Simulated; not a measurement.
Db+, 104 electrons, occupied as [Rn] 5f14 6d2 7s1 7d1 (not the ground configuration). Calculated with a radial shooting solver on a logarithmic mesh with Libxc functionals: scalar-relativistic Kohn-Sham, PBE, spin-polarised, spherical densities, finite nucleus; open shells are filled with parallel spins first (spin-orbit coupling, left out, can overturn this in heavy ions); Fermi nuclear charge, rms radius 5.96 fm (estimated from 0.836 A^(1/3) + 0.57 fm).

Unscreened Slater integrals over Kohn-Sham orbitals (eV). They are taken over the spin-up orbitals.

integral      value
F0(7d,7d)    3.6719
F2(7d,7d)    2.0296
F4(7d,7d)    1.3850
F0(7d,6d)    4.6591
F2(7d,6d)   0.97693
F4(7d,6d)   0.41942
G0(7d,6d)   0.22727
G2(7d,6d)   0.29093
G4(7d,6d)   0.23581
F0(7d,7s)    4.5462
G2(7d,7s)   0.26312
F0(7d,5f)    4.9000
F2(7d,5f)   0.42145
F4(7d,5f)   0.17277
G1(7d,5f)   0.13331
G3(7d,5f)   0.11715
G5(7d,5f)  0.093447
F0(6d,6d)    11.308
F2(6d,6d)    5.9840
F4(6d,6d)    3.9684
F0(6d,7s)    9.7381
G2(6d,7s)    3.8157
F0(6d,5f)    14.223
F2(6d,5f)    4.0882
F4(6d,5f)    2.0294
G1(6d,5f)    1.7603
G3(6d,5f)    1.4224
G5(6d,5f)    1.1009
F0(7s,7s)    8.8692
F0(7s,5f)    11.240
G3(7s,5f)   0.57021
F0(5f,5f)    27.454
F2(5f,5f)    13.742
F4(5f,5f)    9.0416
F6(5f,5f)    6.6690

Derived for the open shells (J is the average intra-shell exchange parameter used in DFT+U). 6d: Racah B = F2/49 - 5 F4/441 = 0.07713 eV, C = 35 F4/441 = 0.3150 eV, C/B = 4.08, F4/F2 = 0.663, J = (F2 + F4)/14 = 0.7109 eV. 7d: Racah B = F2/49 - 5 F4/441 = 0.02572 eV, C = 35 F4/441 = 0.1099 eV, C/B = 4.27, F4/F2 = 0.682, J = (F2 + F4)/14 = 0.2439 eV.

The run behind this took 0.29 s of wall time on one thread (processor not recorded).
